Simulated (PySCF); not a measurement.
Bonds: Ga1-N2, Ga1-C13, Ga1-C20, Ga1-C27, N2-C3, N2-C7, C3-C4, C4-C5, C5-C6, C6-C7, C13-C14, C20-C21, C27-C28. C3 carries H8; C4 carries H9; C5 carries H10; C6 carries H11; C7 carries H12; C13 carries H15, H16; C14 carries H17, H18, H19; C20 carries H22, H23; C21 carries H24, H25, H26; C27 carries H29, H30; C28 carries H31, H32, H33.

Geometry: PBE0-D3(BJ)/def2-SVP; GIAO absolute shieldings from PySCF 2.14, gas phase, non-relativistic, averaged over equivalent atoms.

At PBE0/pcSseg-1 (pcSseg-2 on Ga) (367 basis functions):
```tsv
atoms	σ (ppm)
Ga1	1350.3
N2	-42.9
C3/C7	29.5
C5	39.8
C4/C6	54.5
C14/C21/C28	172.4
C13/C20/C27	182.3
H8/H12	22.60
H10	23.34
H9/H11	23.75
H17/H18/H19/H24/H25/H26/H31/H32/H33	30.27
H15/H16/H22/H23/H29/H30	30.99
```

Q: What do these become at PBE/pcSseg-1 (pcSseg-2 on Ga)?

A: 
```csv
atoms,σ at PBE/pcSseg-1 (pcSseg-2 on Ga),change
Ga1,1277.9,-72.4
N2,-45.1,-2.2
C3/C7,28.7,-0.8
C5,39.7,-0.1
C4/C6,51.7,-2.8
C14/C21/C28,167.5,-4.9
C13/C20/C27,175.0,-7.3
H8/H12,22.67,+0.07
H10,23.48,+0.14
H9/H11,23.82,+0.07
H17/H18/H19/H24/H25/H26/H31/H32/H33,30.14,-0.13
H15/H16/H22/H23/H29/H30,30.75,-0.24
```

The largest change is at Ga1 (Ga bonded to 3 C, N). Cost: 367 basis functions. The order of the carbon signals is the same at both levels.

Relativistic effects, spin–orbit coupling among them, are left out; they matter for Ga and for the light atoms bonded to it.

Wall time of the runs with 33 atoms in the input: PBE/pcSseg-1 Ga:pcSseg-2 NMR shielding, 89 s; PBE0/pcSseg-1 Ga:pcSseg-2 NMR shielding, 1.9 min. They ran on 2 threads of Intel Xeon 6975P-C. The times give a sense of scale, and aren't a controlled comparison. The hosts were shared, so the times are rough.
